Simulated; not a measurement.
Initial-state core-level shifts of the polonium ion Po+ when its valence configuration changes from [Hg] 6p3. Calculated with a radial shooting solver on a logarithmic mesh with Libxc functionals: Dirac Kohn-Sham, PBEsol, spin-unpolarised, spherical densities, finite nucleus; open shells are shared between the two j in proportion to 2j + 1; Fermi nuclear charge, rms radius 5.5628 fm. Shifts are changes of the shell-averaged eigenvalues in eV (positive: less bound); the change of the density at the nucleus, which sets a Mossbauer isomer shift, is in e/bohr^3, on a base of 3.212e+06.

valence                          2p       3d       4d       5s  density at nucleus
[Xe] 4f14 5d10 6s1 6p4       -1.729   -1.741   -1.742   -1.716              -382.3
[Xe] 4f14 5d10 6s1.5 6p3.5   -0.872   -0.878   -0.879   -0.866              -188.6
[Xe] 4f14 5d9 6s2 6p4        -6.906   -6.812   -6.612   -6.033              +117.9
[Xe] 4f14 5d10 6p5           -3.399   -3.424   -3.426   -3.374              -784.0
[Xe] 4f13 5d10 6s2 6p4      -23.642  -26.016  -21.091  -10.977              +400.0
[Xe] 4f14 5d9.5 6s2 6p3.5    -3.441   -3.396   -3.301   -3.022               +58.3
[Xe] 4f13 5d10 6p6          -26.936  -29.338  -24.410  -14.229              -464.7
[Xe] 4f13 5d9 6s2 6p5       -30.791  -33.049  -27.870  -17.070              +525.8
[Xe] 4f14 5d9 6s1.5 6p4.5    -7.744   -7.656   -7.455   -6.859               -87.0

Timing: 10 timed runs behind this needed 0.17 to 0.18 s of wall time each (median 0.18 s), on one thread (processor not recorded).
